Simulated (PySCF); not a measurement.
C3H7Te, charge +1, triplet, geometry from GFN2-xTB of the parent state (a state made from the parent by changing its charge; the spin is typed, not shown lowest) (core potentials on Te); B3LYP/def2-SV(P) run with PySCF.

PySCF was given this input:
```python
from pyscf import gto, scf, dft

mol = gto.Mole()
mol.atom = '''
    C    -0.54726951   -2.22431895   -0.32990957
    C     0.30993647   -1.05550925   -0.77014277
    C     1.78522249   -1.34898327   -0.59090088
    Te   -0.26138041    0.77827485    0.27427746
    H    -0.38522490   -2.44076777    0.72425986
    H    -0.28838461   -3.11561118   -0.90206782
    H    -1.60396862   -2.01620318   -0.48132581
    H     0.11006761   -0.83577690   -1.81942273
    H     2.01166899   -1.54126340    0.45606238
    H     2.06418373   -2.23274127   -1.16530555
    H     2.39610245   -0.51505980   -0.92890881
'''
mol.basis = 'def2-sv(p)'
mol.ecp = {'Te': 'def2-sv(p)'}
mol.charge = 1
mol.spin = 2
mol.verbose = 4
mol.build()

mf = dft.UKS(mol)
mf.xc = 'b3lyp'
mf.kernel()
mf.analyze()
```

Q: Write the output that PySCF gives for this input, abridged.

A: 
```
PySCF version 2.14.0

[INPUT] verbose = 4
[INPUT] num. atoms = 11
[INPUT] num. electrons = 48
[INPUT] charge = 1
[INPUT] spin (= nelec alpha-beta = 2S) = 2
[INPUT] symmetry False subgroup None
[INPUT] Mole.unit = angstrom
[INPUT] Symbol           X                Y                Z      unit          X                Y                Z       unit  Magmom
[...]
nuclear repulsion = 187.040099632285
number of shells = 42
number of NR pGTOs = 161
number of NR cGTOs = 82
basis = def2-sv(p)
ecp = {'Te': 'def2-sv(p)'}

******** <class 'pyscf.dft.uks.UKS'> ********
method = UKS
initial guess = minao
damping factor = 0
level_shift factor = 0
DIIS = <class 'pyscf.scf.diis.CDIIS'>
diis_start_cycle = 1
diis_space = 8
diis_damp = 0
SCF conv_tol = 1e-09
SCF conv_tol_grad = None
SCF max_cycles = 50
direct_scf = True
direct_scf_tol = 1e-13
number electrons alpha = 25  beta = 23
XC library pyscf.dft.libxc version 7.1.2
    S. Lehtola, C. Steigemann, M. J. T. Oliveira, and M. A. L. Marques,  SoftwareX 7, 1–5 (2018)
XC functionals = b3lyp
    P. J. Stephens, F. J. Devlin, C. F. Chabalowski, and M. J. Frisch,  J. Phys. Chem. 98, 11623 (1994)
radial grids:
    Treutler-Ahlrichs [JCP 102, 346 (1995); DOI:10.1063/1.469408] (M4) radial grids

becke partition: Becke, JCP 88, 2547 (1988); DOI:10.1063/1.454033
pruning grids: <function nwchem_prune>
grids dens level: 3
symmetrized grids: False
atomic radii adjust function: <function treutler_atomic_radii_adjust>
small_rho_cutoff = 0
Set gradient conv threshold to 3.16228e-05
tot grids = 132968
init E= -358.939352118222

cycle= 1 E= -383.34775779433  delta_E= -24.4  |g|=  2.1  |ddm|= 6.08

cycle= 2 E= -377.383093424175  delta_E= 5.96  |g|= 2.91  |ddm|= 16.2
cycle= 3 E= -385.43233297459  delta_E= -8.05  |g|= 0.886  |ddm|= 15.7
cycle= 4 E= -386.00597837066  delta_E= -0.574  |g|= 0.56  |ddm|= 1.73
cycle= 5 E= -386.190666868788  delta_E= -0.185  |g|= 0.188  |ddm|= 0.626
cycle= 6 E= -386.208811057345  delta_E= -0.0181  |g|= 0.107  |ddm|= 0.303
cycle= 7 E= -386.216916470463  delta_E= -0.00811  |g|= 0.0427  |ddm|= 0.186
cycle= 8 E= -386.217833461885  delta_E= -0.000917  |g|= 0.00539  |ddm|= 0.0429
cycle= 9 E= -386.217858282855  delta_E= -2.48e-05  |g|= 0.00128  |ddm|= 0.0103
cycle= 10 E= -386.217861078823  delta_E= -2.8e-06  |g|= 0.000472  |ddm|= 0.00435
cycle= 11 E= -386.217861664127  delta_E= -5.85e-07  |g|= 0.000165  |ddm|= 0.00201
cycle= 12 E= -386.217861766086  delta_E= -1.02e-07  |g|= 5.74e-05  |ddm|= 0.00104
[...]
converged SCF energy = -386.217861774336  <S^2> = 2.0044616  2S+1 = 3.0029729
Total Energy =                        -386.217861774336484
[...]
spin_pop of  1 C 2py      -0.02676
spin_pop of  1 C 2pz      -0.01339
spin_pop of  1 C 3px       0.01590
spin_pop of  1 C 3py       0.00887
spin_pop of  1 C 3pz       0.01334
spin_pop of  1 C 3dxy      0.00038
spin_pop of  1 C 3dyz      0.00062
spin_pop of  1 C 3dz^2     0.00061
spin_pop of  1 C 3dxz      0.00017
spin_pop of  1 C 3dx2-y2    0.00028
spin_pop of  2 C 1s       -0.00000
spin_pop of  2 C 2s        0.00462
spin_pop of  2 C 3s        0.00054
spin_pop of  2 C 2px       0.00718
spin_pop of  2 C 2py       0.00190
spin_pop of  2 C 2pz       0.00051
spin_pop of  2 C 3px       0.00108
spin_pop of  2 C 3py       0.00452
spin_pop of  2 C 3pz       0.00145
spin_pop of  2 C 3dxy      0.00002
spin_pop of  2 C 3dyz      0.00003
spin_pop of  2 C 3dz^2     0.00005
spin_pop of  2 C 3dxz      0.00004
spin_pop of  2 C 3dx2-y2    0.00013
spin_pop of  3 Te 4s       -0.00003
spin_pop of  3 Te 5s        0.00509
spin_pop of  3 Te 6s        0.00024
spin_pop of  3 Te 7s        0.00037
spin_pop of  3 Te 4px       0.00083
spin_pop of  3 Te 4py       0.01353
spin_pop of  3 Te 4pz       0.00507
spin_pop of  3 Te 5px       0.04741
spin_pop of  3 Te 5py       0.00201
spin_pop of  3 Te 5pz       0.00072
spin_pop of  3 Te 6px       0.04957
spin_pop of  3 Te 6py       0.85382
spin_pop of  3 Te 6pz       0.30456
spin_pop of  3 Te 7px       0.63464
spin_pop of  3 Te 7py       0.00926
spin_pop of  3 Te 7pz       0.00509
spin_pop of  3 Te 4dxy     -0.00319
spin_pop of  3 Te 4dyz     -0.00354
spin_pop of  3 Te 4dz^2    -0.00417
spin_pop of  3 Te 4dxz     -0.00339
spin_pop of  3 Te 4dx2-y2    0.00019
spin_pop of  3 Te 5dxy      0.00252
spin_pop of  3 Te 5dyz      0.00369
spin_pop of  3 Te 5dz^2     0.00408
spin_pop of  3 Te 5dxz      0.00307
spin_pop of  3 Te 5dx2-y2    0.00033
spin_pop of  4 H 1s        0.00035
spin_pop of  4 H 2s        0.00189
spin_pop of  5 H 1s        0.00597
spin_pop of  5 H 2s        0.00009
spin_pop of  6 H 1s       -0.00084
spin_pop of  6 H 2s        0.00255
spin_pop of  7 H 1s        0.01059
spin_pop of  7 H 2s        0.00393
spin_pop of  8 H 1s        0.00034
spin_pop of  8 H 2s        0.00188
spin_pop of  9 H 1s        0.00596
spin_pop of  9 H 2s        0.00008
spin_pop of  10 H 1s       -0.00081
spin_pop of  10 H 2s        0.00253
In total            25.00000 | 23.00000

WARN: System has nonzero charge 1; the dipole moment is origin-dependent.
Location of origin: [0. 0. 0.]

Dipole moment(X, Y, Z, Debye):  0.09150, -0.39103, -0.49378
```
